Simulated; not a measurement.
Rf+, 103 electrons, occupied as [Rn] 5f14 6d0.75 7s2 6f0.25 (fractional occupations, a model configuration). All-electron calculation, scalar-relativistic Kohn-Sham, PBEsol, spin-polarised, spherical densities, finite nucleus; open shells are filled with parallel spins first (spin-orbit coupling, left out, can overturn this in heavy ions); Fermi nuclear charge, rms radius 5.95 fm (estimated from 0.836 A^(1/3) + 0.57 fm). Program: a radial shooting solver on a logarithmic mesh with Libxc functionals.

Local quantities along the radius. ELF = 1/(1 + alpha^2) is the electron localisation function; alpha = (tau - tau_W)/tau_unif compares the Pauli kinetic energy density with that of the uniform gas (summed over spins); -r V(r) is the screened charge that the Kohn-Sham potential of spin up presents (atomic units). tau is taken from the large components.

| r (bohr) | ELF | alpha | -r V(r) |
|---|---|---|---|
| 0.001404 | 0.999 | 0.02465 | 102.9 |
| 0.001674 | 0.999 | 0.02883 | 102.7 |
| 0.002013 | 0.999 | 0.03467 | 102.4 |
| 0.0024 | 0.998 | 0.04236 | 102.1 |
| 0.002862 | 0.997 | 0.05313 | 101.7 |
| 0.003413 | 0.995 | 0.06871 | 101.3 |
| 0.004069 | 0.992 | 0.09197 | 100.8 |
| 0.004852 | 0.984 | 0.1279 | 100.2 |
| 0.005833 | 0.966 | 0.1888 | 99.48 |
| 0.006955 | 0.925 | 0.2852 | 98.68 |
| 0.008294 | 0.835 | 0.4441 | 97.75 |
| 0.00989 | 0.675 | 0.6939 | 96.69 |
| 0.01179 | 0.485 | 1.030 | 95.46 |
| 0.01418 | 0.356 | 1.344 | 93.98 |
| 0.0169 | 0.343 | 1.385 | 92.38 |
| 0.02016 | 0.434 | 1.141 | 90.56 |
| 0.02403 | 0.588 | 0.8366 | 88.50 |
| 0.02866 | 0.711 | 0.6378 | 86.18 |
| 0.03445 | 0.750 | 0.5772 | 83.45 |
| 0.04108 | 0.687 | 0.6744 | 80.54 |
| 0.04898 | 0.519 | 0.9625 | 77.31 |
| 0.05841 | 0.366 | 1.317 | 73.77 |
| 0.06965 | 0.382 | 1.272 | 69.95 |
| 0.08372 | 0.561 | 0.8855 | 65.65 |
| 0.09983 | 0.689 | 0.6713 | 61.25 |
| 0.119 | 0.658 | 0.7215 | 56.61 |
| 0.142 | 0.453 | 1.098 | 51.78 |
| 0.1693 | 0.327 | 1.433 | 46.81 |
| 0.2018 | 0.482 | 1.037 | 41.85 |
| 0.2426 | 0.683 | 0.6805 | 36.69 |
| 0.2893 | 0.687 | 0.6745 | 31.94 |
| 0.345 | 0.485 | 1.031 | 27.46 |
| 0.4114 | 0.292 | 1.559 | 23.26 |
| 0.4905 | 0.432 | 1.147 | 19.40 |
| 0.5896 | 0.630 | 0.7669 | 15.63 |
| 0.7031 | 0.610 | 0.7999 | 12.40 |
| 0.8384 | 0.514 | 0.9730 | 9.658 |
| 0.9997 | 0.469 | 1.064 | 7.472 |
| 1.192 | 0.491 | 1.017 | 5.802 |
| 1.433 | 0.490 | 1.019 | 4.510 |
| 1.709 | 0.397 | 1.232 | 3.609 |
| 2.038 | 0.264 | 1.671 | 2.957 |
| 2.43 | 0.222 | 1.873 | 2.512 |
| 2.897 | 0.325 | 1.440 | 2.228 |
| 3.482 | 0.506 | 0.9883 | 2.001 |
| 4.153 | 0.465 | 1.072 | 1.771 |
| 4.952 | 0.091 | 3.163 | 1.595 |
| 5.905 | 0.003 | 18.41 | 1.521 |
| 7.041 | 0.001 | 35.33 | 1.207 |
| 8.396 | 0.002 | 21.92 | 1.471 |
| 10.09 | 0.004 | 16.30 | 1.504 |
| 12.03 | 0.004 | 15.80 | 1.474 |
| 14.35 | 0.002 | 20.00 | 1.348 |
| 17.11 | 0.001 | 31.88 | 1.322 |
| 20.4 | 0.000 | 67.27 | 1.278 |
| 24.53 | 0.000 | 216.9 | 1.171 |

On this mesh the ELF has minima near r = 0.017, 0.058, 0.17, 0.41, 2.4 bohr, which separate the shells, and maxima near 0.034 (0.75), 0.100 (0.69), 0.29 (0.69), 0.59 (0.63), 1.2 (0.49), 3.5 (0.51).

Timing: the run behind this took 0.47 s of wall time on one thread of Intel Xeon Platinum 8375C. The host was shared with other jobs, which can slow a run.
